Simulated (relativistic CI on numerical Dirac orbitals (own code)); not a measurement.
## Energy levels of Bh IV

These numbers are calculated, not measured: Dirac-Coulomb-Breit CI, orbitals from a KLI potential per configuration, model QED (radiative potential, 1s self-energy scaled to tabulated hydrogen-like ionisation energies), valence Slater integrals scaled by 0.85, P86 correlation energy added to each configuration (own radial code, finite nucleus).

Configurations in the expansion (outside the closed core [Xe] 4f14 5d10 5f14 6s2): 6p⁶6d⁴, 6p⁶6d³7s, 6p⁶6d³7p, 6p⁶6d²7s7p, 6p⁶6d³6f, 6p⁶6d³8s, 6p⁶6d³7d, 6p⁶6d³8p, 6p⁶6d²6f7s, 6p⁶6d³9s, 6p⁶6d³8d, 6p⁶6d³7f, 6p⁶6d³9p, 6p⁶6d³5g, 6p⁶6d³9d, 6p⁵6d⁵, 6p⁶6d²7p8s, 6p⁶6d²5g6f, 6p⁶6d²7s², 6p⁶6d7s²7p, 6p⁶6d6f7s², 6p⁶6d7s²8s, 6p⁶6d7s²7d, 6p⁶6d7s²8p, 6p⁶6d²6f², 6p⁶6d6f²7s, 6p⁶6d6f²7p, 6p⁶6d6f³, 6p⁶6d6f²8s, 6p⁶6d6f²7d, 6p⁶6d6f²8p, 6p⁶6d²7s8s, 6p⁶6d7s7p8s, 6p⁶6d6f7s8s, 6p⁶6d7s8s², 6p⁶6d7s7d8s, 6p⁶6d7s8s8p, 6p⁶6d²7p², 6p⁶6d7s7p², 6p⁶6d7p³, 6p⁶6d6f7p², 6p⁶6d7p²8s, 6p⁶6d7p²7d, 6p⁶6d7p²8p, 6p⁶6d²5g7s, 6p⁶6d5g7s², 6p⁶6d5g7s7p, 6p⁶6d5g6f7s, 6p⁶6d5g7s8s, 6p⁶6d5g7s7d, 6p⁶6d5g7s8p, 6p⁶6d²6f7p, 6p⁶6d6f7s7p, 6p⁶6d6f7p8s, 6p⁶6d6f7p7d, 6p⁶6d6f7p8p. Double excitations out of closed p, d and f shells are left out; levels of such configurations are missing from the list, as are those of other unlisted configurations, and high levels can miss mixing partners. These lack a partner that the ground configuration has and come out too high: 6p⁶6d³9s, 6p⁶6d³8d, 6p⁶6d³7f, 6p⁶6d³9p, 6p⁶6d³5g.

The lowest level is 6p⁶6d⁴ ³P0, with 51 % of that term; Hund's rules for 6p⁶6d⁴ give ⁵D with J = 0, of which the calculation keeps J, while another term leads.

```
No.  Configuration  Term  J  E (cm⁻¹)   %  Next component (%)  Landé g   jj configuration (%)
  1         6p⁶6d⁴    ³P  0       0.0  51               33 ⁵D                    6d3/2^4 (84)
  2         6p⁶6d⁴    ⁵D  1    7797.5  38               27 ³P    1.174     6d3/2^3 6d5/2 (64)
  3       6p⁶6d³7s    ⁵F  1    9640.4  59        20 6p⁶6d⁴ ⁵D    0.474        6d3/2^3 7s (48)
  4       6p⁶6d³7s    ⁵F  2   11454.2  47               14 ³D    1.101        6d3/2^3 7s (64)
  5         6p⁶6d⁴    ⁵D  2   14116.4  54      17 6p⁶6d³7s ⁵F    1.291     6d3/2^3 6d5/2 (49)
  6         6p⁶6d⁴    ⁵D  3   16813.4  48               21 ³F    1.275     6d3/2^3 6d5/2 (54)
  7         6p⁶6d⁴    ³F  4   16999.4  34               26 ⁵D    1.207     6d3/2^3 6d5/2 (78)
  8       6p⁶6d³7s    ⁵F  3   18914.6  83                5 ³D    1.251  6d3/2^2 6d5/2 7s (79)
  9         6p⁶6d⁴    ⁵D  0   20042.8  59      18 6p⁶6d³7s ³P            6d3/2^2 6d5/2^2 (68)
 10         6p⁶6d⁴    ⁵D  2   20201.7  24      21 6p⁶6d³7s ⁵F    1.234  6d3/2^2 6d5/2 7s (47)
 11       6p⁶6d³7s    ³P  1   21339.3  27        27 6p⁶6d⁴ ⁵D    1.463  6d3/2^2 6d5/2 7s (47)
 12         6p⁶6d⁴    ³F  2   22433.3  30      13 6p⁶6d³7s ³F    1.044   6d3/2^2 6d5/2^2 (35)
 13       6p⁶6d³7s    ⁵F  4   23563.4  71               17 ³G    1.272  6d3/2^2 6d5/2 7s (60)
 14         6p⁶6d⁴    ⁵D  3   24773.6  29               29 ³G    1.057   6d3/2^2 6d5/2^2 (55)
 15         6p⁶6d⁴    ³H  4   25403.8  48               31 ⁵D    1.059   6d3/2^2 6d5/2^2 (75)
 16       6p⁶6d³7s    ⁵F  5   26393.7  46               36 ³G    1.275  6d3/2^2 6d5/2 7s (63)
 17      6p⁶6d²7s²    ³F  2   27127.3  34      14 6p⁶6d³7s ⁵P    0.995           6d3/2^2 (42)
 18       6p⁶6d³7s    ⁵P  1   27779.3  55        17 6p⁶6d⁴ ³P    1.977  6d3/2^2 6d5/2 7s (62)
 19       6p⁶6d³7s    ³H  4   30014.1  21        19 6p⁶6d⁴ ³G    1.067  6d3/2^2 6d5/2 7s (48)
 20         6p⁶6d⁴    ³H  5   30111.6  71               20 ³G    1.069   6d3/2^2 6d5/2^2 (88)
 21         6p⁶6d⁴    ³P  2   30189.0  29               25 ³D    1.334   6d3/2^2 6d5/2^2 (43)
 22         6p⁶6d⁴    ³F  3   31302.7  21               18 ³D    1.149   6d3/2^2 6d5/2^2 (33)
 23         6p⁶6d⁴    ³H  6   32477.1  63               32 ¹I    1.113   6d3/2^2 6d5/2^2 (89)
 24       6p⁶6d³7s    ³F  2   34023.6  33        19 6p⁶6d⁴ ³P    1.075  6d3/2^2 6d5/2 7s (27)
 25       6p⁶6d³7s    ³P  0   34398.7  47     22 6p⁶6d²7s² ³P           6d3/2 6d5/2^2 7s (26)
 26       6p⁶6d³7s    ⁵P  3   34922.2  42               16 ³G    1.329  6d3/2^2 6d5/2 7s (39)
 27       6p⁶6d³7s    ¹G  4   35244.2  26        19 6p⁶6d⁴ ³G    1.071  6d3/2 6d5/2^2 7s (29)
 28       6p⁶6d³7s    ⁵P  3   35512.4  41        20 6p⁶6d⁴ ³F    1.285  6d3/2 6d5/2^2 7s (49)
 29       6p⁶6d³7s    ³D  1   36298.0  27               18 ¹P    0.993  6d3/2 6d5/2^2 7s (30)
 30         6p⁶6d⁴    ¹G  4   36562.1  21               18 ⁵D    1.163     6d3/2 6d5/2^3 (34)
 31       6p⁶6d³7s    ⁵F  5   37885.2  42               31 ³H    1.221  6d3/2 6d5/2^2 7s (49)
 32       6p⁶6d³7s    ⁵P  2   38316.4  35        15 6p⁶6d⁴ ³P    1.406  6d3/2 6d5/2^2 7s (42)
 33         6p⁶6d⁴    ³G  3   38910.3  35      21 6p⁶6d³7s ³G    0.947   6d3/2^2 6d5/2^2 (43)
 34       6p⁶6d³7s    ³P  1   39112.4  26               21 ⁵P    1.465  6d3/2 6d5/2^2 7s (66)
 35       6p⁶6d³7s    ³H  4   39657.0  27               16 ³G    1.020   6d3/2^2 6d5/2^2 (28)
 36       6p⁶6d³7s    ³P  0   39801.1  38        28 6p⁶6d⁴ ¹S           6d3/2^2 6d5/2 7s (27)
 37      6p⁶6d²7s²    ³F  3   42059.5  33      29 6p⁶6d³7s ³F    1.069  6d3/2 6d5/2^2 7s (41)
 38         6p⁶6d⁴    ¹F  3   42840.1  29      26 6p⁶6d³7s ³D    1.117     6d3/2 6d5/2^3 (34)
 39         6p⁶6d⁴    ³D  1   42862.6  63      18 6p⁶6d³7s ³P    0.778   6d3/2^2 6d5/2^2 (35)
 40         6p⁶6d⁴    ³F  2   42962.7  38     15 6p⁶6d²7s² ³F    0.856     6d3/2 6d5/2^3 (31)
 41         6p⁶6d⁴    ³F  4   43909.0  32      22 6p⁶6d³7s ³F    1.165  6d3/2 6d5/2^2 7s (40)
 42       6p⁶6d³7s    ³H  6   44135.1  46        45 6p⁶6d⁴ ¹I    1.092  6d3/2 6d5/2^2 7s (46)
 43         6p⁶6d⁴    ¹D  2   45692.7  17               13 ³D    1.156        6d5/2^3 7s (28)
 44         6p⁶6d⁴    ³G  5   46345.8  50               28 ³H    1.115     6d3/2 6d5/2^3 (77)
 45       6p⁶6d³7s    ³F  4   47767.0  28     14 6p⁶6d²7s² ³F    1.102  6d3/2 6d5/2^2 7s (38)
```

Energies count from the lowest computed level. Filled j subshells are mostly left out of the jj labels.

The mean weight of the leading LS term, summed over parents, in these 45 levels is 40 %, and that of the leading jj configuration (from the same eigenvectors) 50 %.

Correlation outside the listed configurations is missing or only estimated: errors of thousands of cm⁻¹ between configurations and terms are usual at this charge. Rates and lifetimes follow the computed energies and can be off by large factors. The fine structure of a lone outer electron comes out too small, for d and f at times inverted, and misplaced configurations move strength between like terms.

LS names give the leading component of a level, which can be under half, so a name can repeat, a term be missing and a line seem to break the LS rules.

Timing: the run behind this took 24 s of wall time on one thread of Arm Neoverse V1. The host was shared with other jobs.
